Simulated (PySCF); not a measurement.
O2S2, SMILES O=S(=O)=S. Heavy atoms are numbered as in [S:1](=[S:2])(=[O:3])=[O:4].

Geometry optimised at B3LYP-D3(BJ)/def2-SVP.

Calculation: PySCF with PBE/def2-TZVPD.

Atomic charges (e), one atom of each kind:

```json
[
 {"atom": "S1", "IAO": "1.72", "meta-Löwdin": "1.55"},
 {"atom": "S2", "IAO": "-0.29", "meta-Löwdin": "-0.25"},
 {"atom": "O3", "IAO": "-0.71", "meta-Löwdin": "-0.65"}
]
```
